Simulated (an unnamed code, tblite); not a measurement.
Cost and result up the ladder for NiCl2(CO)2 (NiC2Cl2O2) (7 atoms). Charge 0, multiplicity 3. Geometry: B3LYP-D4/def2-SVP.

Cartesian coordinates in Å:
```
Ni 0.584 0.227 -0.046
Cl 1.597 -0.737 -1.729
Cl 0.932 1.716 1.515
C -1.074 1.046 -0.727
O -1.930 1.667 -1.117
C 0.023 -1.453 0.818
O -0.131 -2.467 1.286
```

The unnamed code on 4 threads of Arm Neoverse V1 on a shared host; xTB runs through tblite. Times are rough, summed over both states, and most runs start from the orbitals of an earlier one. ωB97M-V/def2-TZVP serves as the yardstick here, not as an exact answer. The other state is a singlet at its own geometry.

The xTB rows come from tblite.

Run but left out: HF/STO-3G (triplet: ⟨S²⟩ 2.98, where a pure state has 2.00); HF/def2-SVP, HF/def2-TZVP, PBE-QIDH/def2-TZVP, MP2/def2-SVP, MP2/def2-TZVP, CCSD/def2-SVP, CCSD(T)/def2-SVP (singlet: restricted singlet, unstable towards broken spin symmetry); B2PLYP/def2-TZVP (singlet: restricted singlet, unstable in another Hartree–Fock run and untested here).

xTB has no spin-polarisation term.

```
                          level  functions  wall time  singlet − triplet (eV)  difference from ωB97M-V/def2-TZVP (eV)
                       GFN1-xTB         43          —                   -1.66                                   -1.44
                       GFN2-xTB         43          —                   -1.57                                   -1.35
 PBE-D4/def2-TZVP (with forces)        243      8.6 s                   -0.81                                   -0.59
            r2SCAN-D4/def2-TZVP        243       21 s                   -0.44                                   -0.21
              PBE0-D4/def2-TZVP        243       37 s                   -0.27                                   -0.05
ωB97X-V/def2-TZVP (with forces)        243       78 s                   -0.30                                   -0.07
              ωB97M-V/def2-TZVP        243       90 s                   -0.23                                    0.00
```
